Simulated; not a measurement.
Basis sets compared for Si4C6 (the lowest singlet isomer of a short search). The state is a singlet with charge 0. Geometry PBE-D4/def2-SVP. The program on 4 threads of Arm Neoverse V2 on a shared host; times are rough, and most runs start from earlier orbitals.

```xyz
10

Si    2.544   -1.259    1.533
Si    1.152   -0.764   -2.925
Si   -0.609    0.246   -1.783
Si   -3.013    1.623    0.537
C    -1.689    0.881   -0.418
C    -0.292    0.216    1.532
C     1.464   -0.763    0.169
C     0.879   -0.399    1.473
C     0.929   -0.545   -1.124
C    -1.365    0.765    1.007
```

LC-ωPBE has ω = 0.4 bohr⁻¹. The restricted singlet is unstable towards broken spin symmetry in Hartree–Fock (as tested in another run); at PBE-D4/def2-SVP, PBE-D4/def2-TZVPD, PBE0-D4/def2-SVP, PBE0-D4/def2-TZVP and others this wasn't settled. The structure comes from a short search, and lower isomers may exist.

Binding counts from free atoms (Si triplet, C triplet) in the same basis, without a counterpoise term.

```json
{"level": "PBE-D4/def2-SVP", "functions": "156", "energy (Eh)": "-1384.9791", "HOMO (eV)": "-5.18", "LUMO (eV)": "-3.82", "binding per atom (eV)": "5.37", "wall time": "1.9 s"}
{"level": "PBE-D4/def2-TZVP", "functions": "334", "energy (Eh)": "-1385.6216", "HOMO (eV)": "-5.15", "LUMO (eV)": "-3.81", "binding per atom (eV)": "5.32", "wall time": "4.8 s"}
{"level": "PBE0-D4/def2-SVP", "functions": "156", "energy (Eh)": "-1385.0598", "HOMO (eV)": "-5.90", "LUMO (eV)": "-3.05", "binding per atom (eV)": "5.14", "wall time": "2.6 s"}
{"level": "PBE0-D4/def2-TZVP (with forces)", "functions": "334", "energy (Eh)": "-1385.6993", "HOMO (eV)": "-5.84", "LUMO (eV)": "-3.02", "binding per atom (eV)": "5.09", "wall time": "15 s"}
{"level": "LC-ωPBE/def2-TZVP", "functions": "334", "energy (Eh)": "-1385.7960", "HOMO (eV)": "-7.88", "LUMO (eV)": "-0.97", "binding per atom (eV)": "4.85", "wall time": "7 s"}
```

Problem. Estimate the rows for PBE-D4/def2-TZVPD, PBE0-D4/def2-TZVPD, LC-ωPBE/def2-TZVPD.

Solution. 
```csv
level,functions,energy (Eh),HOMO (eV),LUMO (eV),binding per atom (eV),wall time
PBE-D4/def2-TZVPD,394,-1385.6229,-5.16,-3.82,5.32,8 s
PBE0-D4/def2-TZVPD,394,-1385.7003,-5.85,-3.03,5.09,13 s
LC-ωPBE/def2-TZVPD,394,-1385.7972,-7.89,-1.00,4.85,13 s
```
